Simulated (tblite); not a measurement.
C8H9F.
Atom-mapped SMILES: `[F:1][CH2:2]/[CH:3]=[CH:4]\[C:5]#[C:6][CH:7]1[CH2:8][CH2:9]1` (hydrogens: H10, H11 on C2; H12 on C3; H13 on C4; H14 on C7; H15, H16 on C8; H17, H18 on C9)

Computed with GFN2-xTB (tblite), gas phase: L-BFGS steps from a force-field or distance-geometry start until the largest atomic force falls under 0.01 eV/Å.

Step 11: E = -716.7086 eV
```
atom  x, y, z in Å  |  force x, y, z in eV/Å
F1      3.3696    1.4477   -1.0523   -0.054  -0.025   0.037
C2      2.6145    0.8860   -0.0415    0.001  -0.032  -0.002
C3      2.8011   -0.5953   -0.0133    0.016  -0.007  -0.050
C4      1.8138   -1.4849    0.0988    0.008   0.021   0.016
C5      0.4507   -1.1578    0.2198   -0.001   0.036   0.009
C6     -0.7266   -0.9164    0.3247    0.020  -0.004  -0.012
C7     -2.1088   -0.5937    0.4430    0.014   0.009   0.026
C8     -2.5039    0.6780    1.1554   -0.005  -0.018  -0.016
C9     -2.6551    0.5832   -0.3276   -0.004   0.006   0.025
H10     2.9754    1.3465    0.8894   -0.056  -0.005  -0.015
H11     1.5694    1.1591   -0.2230    0.037   0.018   0.008
H12     3.8255   -0.9223   -0.1107    0.015  -0.032   0.004
H13     2.0357   -2.5454    0.1151    0.008   0.027   0.002
H14    -2.7546   -1.4566    0.5674    0.007   0.022  -0.018
H15    -1.7102    1.2967    1.5499   -0.045  -0.021  -0.018
H16    -3.3910    0.6500    1.7718    0.036   0.016  -0.021
H17    -3.6467    0.4903   -0.7454    0.019   0.013   0.012
H18    -1.9676    1.1413   -0.9465   -0.017  -0.024   0.013
```

Step 12: E = -716.7092 eV
```
atom  x, y, z in Å  |  force x, y, z in eV/Å
F1      3.3680    1.4492   -1.0518   -0.040  -0.017   0.026
C2      2.6147    0.8849   -0.0423   -0.005  -0.032   0.021
C3      2.8035   -0.5962   -0.0141    0.017   0.008  -0.055
C4      1.8145   -1.4833    0.0982   -0.003   0.010   0.028
C5      0.4526   -1.1525    0.2207   -0.026   0.029   0.004
C6     -0.7256   -0.9139    0.3241    0.019  -0.021  -0.005
C7     -2.1084   -0.5946    0.4437    0.005   0.013   0.007
C8     -2.5038    0.6771    1.1548   -0.007  -0.014   0.008
C9     -2.6547    0.5832   -0.3268   -0.007  -0.012  -0.003
H10     2.9716    1.3460    0.8899   -0.040  -0.006  -0.016
H11     1.5691    1.1560   -0.2223    0.028   0.015  -0.004
H12     3.8271   -0.9249   -0.1117    0.018  -0.025   0.003
H13     2.0322   -2.5443    0.1165    0.015   0.019  -0.001
H14    -2.7553   -1.4576    0.5674    0.030   0.035  -0.020
H15    -1.7110    1.2952    1.5493   -0.014  -0.001  -0.006
H16    -3.3897    0.6508    1.7717    0.009   0.009  -0.009
H17    -3.6455    0.4907   -0.7457    0.003   0.008   0.012
H18    -1.9680    1.1408   -0.9464   -0.002  -0.018   0.011
```

**Question.** Estimate the geometry and energy of step 13. (The exact step hangs on the optimiser's Hessian estimate; all steps are aligned on step 12, rigid shifts and turns removed.)

**Answer.** E = -716.7096 eV, largest force 0.046 eV/Å
```
atom  x, y, z in Å  |  force x, y, z in eV/Å
F1      3.3662    1.4498   -1.0510   -0.018  -0.004   0.007
C2      2.6147    0.8835   -0.0425   -0.009  -0.022   0.024
C3      2.8052   -0.5969   -0.0157    0.011   0.004  -0.040
C4      1.8149   -1.4819    0.0984   -0.005   0.004   0.027
C5      0.4537   -1.1488    0.2213   -0.021   0.020   0.001
C6     -0.7250   -0.9127    0.3237    0.010  -0.024   0.001
C7     -2.1080   -0.5949    0.4443   -0.001   0.019  -0.010
C8     -2.5038    0.6764    1.1546   -0.005  -0.009   0.011
C9     -2.6547    0.5831   -0.3264   -0.003  -0.023  -0.010
H10     2.9685    1.3456    0.8900   -0.023  -0.007  -0.003
H11     1.5694    1.1542   -0.2220    0.007   0.009  -0.010
H12     3.8285   -0.9270   -0.1123    0.017  -0.018   0.000
H13     2.0303   -2.5432    0.1173    0.017   0.010  -0.002
H14    -2.7551   -1.4576    0.5670    0.032   0.027  -0.018
H15    -1.7117    1.2942    1.5487    0.012   0.018   0.005
H16    -3.3887    0.6514    1.7714   -0.018   0.002   0.005
H17    -3.6448    0.4911   -0.7458   -0.014   0.002   0.009
H18    -1.9683    1.1400   -0.9461    0.011  -0.008   0.004
```

The energy changes by -0.0004 eV. The first-order estimate −F·Δx gives -0.0006 eV and the mean of the old and new forces, exact on a quadratic surface, -0.0004 eV. The step makes an angle of 59° with the force vector and moves no atom by more than 0.004 Å.

The cost below is that of the whole relaxation. The run took 0.75 s on Arm Neoverse N1, one thread, on a shared host.
